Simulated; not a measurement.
The numbers below are computed, except where a source is named.
The iridium ion Ir67+, configuration [He] 2s1.75 2p6 3p0.25 (fractional occupations, a model configuration). Level of theory: Dirac Kohn-Sham, PBE, spin-unpolarised, spherical densities, finite nucleus; open shells are shared between the two j in proportion to 2j + 1; Fermi nuclear charge, rms radius 5.4032 fm (a radial shooting solver on a logarithmic mesh with Libxc functionals).

Normalised radial functions P(r) = r R(r) (large component), r in bohr:

r,1s1/2,2s1/2,3p3/2
0.001384,2.4084,0.9255,0.0137
0.001717,2.8074,1.0744,0.0205
0.002131,3.2522,1.2377,0.0306
0.002624,3.7199,1.4056,0.0447
0.003256,4.2373,1.5850,0.0660
0.004042,4.7705,1.7593,0.0969
0.005016,5.2934,1.9130,0.1412
0.006225,5.7691,2.0238,0.2037
0.007665,6.1373,2.0622,0.2868
0.009513,6.3704,1.9950,0.4033
0.01181,6.3917,1.7775,0.5567
0.01465,6.1489,1.3689,0.7507
0.01819,5.6149,0.7409,0.9822
0.02257,4.8067,-0.1055,1.2360
0.02779,3.8382,-1.0808,1.4690
0.03449,2.7586,-2.1491,1.6401
0.0428,1.7556,-3.0977,1.6524
0.05312,0.9611,-3.7150,1.4053
0.06593,0.4366,-3.8271,0.8207
0.08183,0.1574,-3.3882,-0.0958
0.1007,0.0450,-2.5747,-1.1530
0.125,0.0087,-1.6027,-2.1384
0.1552,0.0011,-0.7932,-2.6558
0.1926,0.0001,-0.2971,-2.5002
0.239,0.0000,-0.0791,-1.8018
0.2967,0.0000,-0.0138,-0.9668
0.3653,0.0000,-0.0016,-0.3832
0.4533,0.0000,-0.0001,-0.0977
0.5626,0.0000,0.0000,-0.0150

1s1/2: eigenvalue -82199 eV, 0 radial nodes, <r> = 0.0174 bohr, 90 % of the charge inside 0.0318 bohr. 2s1/2: eigenvalue -19089.5 eV, 1 radial node at r = 0.0220 bohr, <r> = 0.0718 bohr, 90 % of the charge inside 0.112 bohr. 3p3/2: eigenvalue -7322.5 eV, 1 radial node at r = 0.0802 bohr, <r> = 0.172 bohr, 90 % of the charge inside 0.255 bohr.

Run time: the calculation behind this needed 0.07 s (wall time) on one thread (processor not recorded).
